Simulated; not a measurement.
cis-NiCl2(CO)2 (NiC2Cl2O2). The state is a singlet with charge 0. Geometry PBE0-D4/def2-SVP, basis def2-TZVP.

```xyz
7

C     1.212    0.706    0.691
C    -1.094   -0.903    0.656
Cl   -1.502   -0.671   -1.839
Cl    1.186    1.204   -1.798
Ni   -0.037    0.062   -0.426
O     2.002    1.116    1.387
O    -1.766   -1.514    1.329
```

```
run  HOMO (eV)  LUMO (eV)
  A      -7.20      -4.66
  B     -10.55      -1.17
  C      -6.89      -4.67
  D      -7.10      -4.93
  E      -7.86      -3.75
  F      -8.26      -3.37
```

HSE06 is defined as in plane-wave codes, on full-range PBE exchange. No other spin state of charge 0 was run. Another isomer (singlet) lies 0.22 eV lower at PBE0-D4/def2-TZVP; other spin states weren't run for this one.

Q: The runs used HSE06, LDA (SPW92), PBE, PBE0, r2SCAN, ωB97X-V. Estimate which is which.

A: A r2SCAN (0 % exact exchange); B ωB97X-V (range-separated); C PBE (0 % exact exchange); D LDA (SPW92) (0 % exact exchange); E HSE06 (range-separated); F PBE0 (25 % exact exchange). Exact exchange lowers occupied and raises empty levels; among semilocal functionals meta-GGAs tend to open the gap a little, and such runs are hard to tell apart. The gap grows from 2.17 eV (LDA (SPW92)) to 9.38 eV (ωB97X-V). The restricted singlet is unstable towards broken spin symmetry in Hartree–Fock (as tested in another run); at r2SCAN-D4/def2-TZVP, ωB97X-V/def2-TZVP, PBE-D4/def2-TZVP, LDA (SPW92)/def2-TZVP and others this wasn't settled.

Time and hardware: 6 timed runs behind this (inputs of 7 atoms) took 1.6 to 12 s of wall time each (median 6 s), on 4 threads of Arm Neoverse V2. For example: PBE-D4/def2-TZVP single point, 3.5 s; PBE0-D4/def2-TZVP single point, 6.5 s; r2SCAN-D4/def2-TZVP single point, 6.5 s; wB97X-V/def2-TZVP single point, 12 s. This isn't a like-for-like benchmark. The hosts were shared, and the program was a development build.
